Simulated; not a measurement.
Harmonic frequencies (cm⁻¹) at PBE0-D4/def2-TZVP from the program: 85, 100, 145, 174, 187, 371, 538, 590, 633, 708, 854, 1006, 1056, 1152, 1244, 1461, 1923, 2514, 2566, 2588, 2641.

Each molecule was computed in one conformer, which needn't be the lowest.

Q: Which molecule is it?
A. `C#C[SiH2][AlH][Cl]`
B. `[BH2][AlH][BH]O`
C. `BB[O][AlH2]`
D. `B[O][AlH][BH2]`

A: D.

Wall times of runs on species here: PBE0-D4/def2-TZVP vibrational analysis (4 runs), 81 s to 2 min each. They ran on 2 to 4 threads of various Arm Neoverse and Intel Xeon processors (where recorded). Some shared hosts; development build.
